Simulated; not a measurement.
Reactions of `[SiH3]C=CC[SiH3]`.

Calculated with an electronic-structure code (gas phase, PBE0-D4/def2-TZVP geometries, no zero-point term in ΔE). CCSD(T)/CBS is the MP2 limit (def2-TZVPP, def2-QZVPP) plus CCSD(T) − MP2 in def2-TZVPP, frozen cores. This one scheme is used for every species. Double bonds are as drawn, so ΔE can hold a change between cis and trans. Functionals use def2-TZVPP. For Br outer-core shells are correlated without core-valence functions, which leaves a few kJ/mol of doubt a bond. Scalar relativity is left out up to krypton. Each species was taken in one conformer, which may not be the lowest. Close contacts that the SMILES don't draw, and that count in the energies: H···Al 2.01 Å in `[AlH2][SiH2][SiH2][SiH3]`.

```tsv
reaction	PBE0-D4 (eV)	CCSD/CBS(def2) (eV)	CCSD(T)/CBS(def2) (eV)
`[SiH3]/C=C/C[SiH3]` + `[OH][Al]([Cl])[Br]` → `[SiH3][O][Al]([Cl])[Br]` + `C=CC[SiH3]`	-0.97	-1.12	-1.07
`[SiH3]/C=C/C[SiH3]` + `CC[SiH2]O` → `O[SiH2]CC[SiH3]` + `C=CC[SiH3]`	0.13	0.15	0.14
`[SiH3]/C=C/C[SiH3]` + `N[SiH](O)Cl` → `N[SiH](Cl)O[SiH3]` + `C=CC[SiH3]`	-0.92	-1.06	-1.02
`[SiH3]/C=C/C[SiH3]` + `C[SiH2][SiH2][AlH2]` → `[AlH2][SiH2][SiH2][SiH3]` + `C/C=C\C[SiH3]`	0.01	0.22	0.17
`[SiH3]/C=C/C[SiH3]` + `B/C=C/O` → `B/C=C/O[SiH3]` + `C=CC[SiH3]`	-0.58	-0.74	-0.71
`[SiH3]/C=C/C[SiH3]` + `C=C[Si](C)(N)O` → `C=C[Si](N)(O)[SiH3]` + `CC/C=C/[SiH3]`	0.42	0.51	0.51
`[SiH3]/C=C/C[SiH3]` + `[SiH3]S[SiH2]S` → `[SiH3]S[SiH2]S[SiH3]` + `C=CC[SiH3]`	-0.70	-0.68	-0.69
`[SiH3]/C=C/C[SiH3]` + `CCSSC` → `CCSS[SiH3]` + `CC/C=C/[SiH3]`	-0.60	-0.63	-0.62
`[SiH3]/C=C/C[SiH3]` + `CBF` → `FB[SiH3]` + `CC/C=C/[SiH3]`	0.83	0.84	0.84
`[SiH3]/C=C/C[SiH3]` + `OB(Cl)O[SiH3]` → `OB([SiH3])O[SiH3]` + `[SiH3]C/C=C/Cl`	1.65	1.76	1.73
```

Largest T1 diagnostic: 0.014, for `FB[SiH3]`.

Wall times of runs on species here (5 to 15 atoms): PBE0-D4/def2-TZVPP single point (25 runs), 1.2 to 16 s each on 2 to 4 threads, plus one NVIDIA H100 GPU for 5 of the runs; PBE0-D4/def2-TZVP vibrational analysis (13 runs), 35 s to 9.5 min each on 2 to 4 threads, plus one NVIDIA H100 GPU for 2 of the runs. They ran on various AMD EPYC, Arm Neoverse and Intel Xeon processors (where recorded). Some hosts and some GPUs were shared, so the times are rough. The program was a development build.
